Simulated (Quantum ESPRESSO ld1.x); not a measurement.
Species: the fermium ion Fm42+. Configuration: [Kr] 4d10 4f12 (the NIST ground configuration).

Calculated with ld1.x of Quantum ESPRESSO 7.5: Dirac Kohn-Sham, PBEsol, spin-unpolarised, spherical densities, point nucleus; open shells are shared between the two j in proportion to 2j + 1.

Energy parts (hartree):
| part | energy |
|---|---|
| total | -33932.36 |
| kinetic | 44228.38 |
| electron-nucleus | -86497.57 |
| Hartree | 8825.46 |
| exchange-correlation | -488.63 |

Orbitals (lengths in bohr, moments of r in powers of bohr):
orbital     occ.  eigenvalue (hartree)  <1/r>      <r>       <r^4>      <r^2>
1s1/2          2              -5297.17  145.0  0.01197   1.230e-07  0.0002040
2s1/2          2              -1069.17  37.36  0.04935  0.00001593   0.002962
2p1/2          2              -1035.22  37.16  0.03947   8.877e-06   0.002001
2p3/2          4              -819.876  25.13  0.05086  0.00001963   0.003156
3s1/2          2              -318.807  13.45   0.1289   0.0005611    0.01918
3p1/2          2              -303.548  13.31   0.1205   0.0004683    0.01708
3p3/2          4              -252.534  10.11   0.1406   0.0008283    0.02302
3d3/2          4              -229.539  10.01   0.1206   0.0005101    0.01706
3d5/2          6              -219.721  9.433   0.1264   0.0005963    0.01860
4s1/2          2              -124.019  5.877   0.2738     0.01019    0.08475
4p1/2          2              -116.999  5.761   0.2703     0.01004    0.08325
4p3/2          4              -102.435  4.674   0.3058     0.01607     0.1060
4d3/2          4              -91.6608  4.522   0.2968     0.01529     0.1011
4d5/2          6              -88.9935  4.321   0.3064     0.01721     0.1076
4f5/2    5.14286              -75.0401  4.116   0.2833     0.01382    0.09201
4f7/2    6.85714              -74.2590  4.042   0.2877     0.01456    0.09470

The highest occupied level is 4f7/2 at -2020.7 eV. For comparison, the ionisation energy in NIST's Atomic Spectra Database is 1940 eV (theoretical). In exact Kohn-Sham theory the highest level is minus the ionisation energy, but local and semilocal functionals leave it too shallow, through self-interaction and a potential that decays too fast; potentials with the right tail come closer. Summed over all electrons, <r^2> = 3.300 bohr^2, which gives a Langevin (diamagnetic) susceptibility term of -2.61 x 10^-6 cm^3/mol. The density falls to 0.001 e/bohr^3 at r = 0.94 bohr.

Beside tabulated values, note that spin-unpolarised runs miss the spin-polarisation part of the exchange energy of open shells.

Time and hardware: the run behind this took 0.68 s of wall time on one thread (processor not recorded).
